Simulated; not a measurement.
Reactions of CH7GaN2O (`N[CH2][Ga]([NH2])[OH]`).

Computed with an electronic-structure code on PBE0-D4/def2-TZVP structures; ΔE is electronic, products minus reactants. CCSD(T)/CBS adds triple-zeta CCSD(T) − MP2 to the extrapolated MP2 energy (def2 sets, frozen cores). For Ga outer-core shells are correlated without core-valence functions, which leaves a few kJ/mol of doubt a bond. Scalar relativity is left out up to krypton. One conformer a species, not always the lowest.

(1) Order these by ΔE at CCSD(T)/CBS, lowest first. (Best estimate.)
A. `N[CH2][Ga]([NH2])[OH]` + `O[SiH3]` → `NCO[SiH3]` + `[NH2][GaH][OH]`
B. `N[CH2][Ga]([NH2])[OH]` + `CB[SiH](C)F` → `C[BH][Ga]([NH2])[OH]` + `C[SiH](F)CN`
C. `N[CH2][Ga]([NH2])[OH]` + `C=C[SiH2]Cl` → `N[CH2][GaH][OH]` + `C=C[SiH](N)Cl`
D. `N[CH2][Ga]([NH2])[OH]` + `CN(C)[SiH2]S` → `C[N](C)[Ga]([NH2])[OH]` + `NC[SiH2]S`

Largest T1 diagnostic: 0.014, for `[NH2][GaH][OH]`.

Results:

(1) B (-0.36 eV), C (-0.19 eV), D (+0.18 eV), A (+0.32 eV).

Wall times of runs on species here: PBE0-D4/def2-TZVP vibrational analysis (7 runs), 22 s to 3.2 min each. They ran on 2 to 4 threads of various AMD EPYC, Arm Neoverse and Intel Xeon processors (where recorded), plus one NVIDIA H100 GPU for one of the runs. Some shared hosts and GPUs; development build.
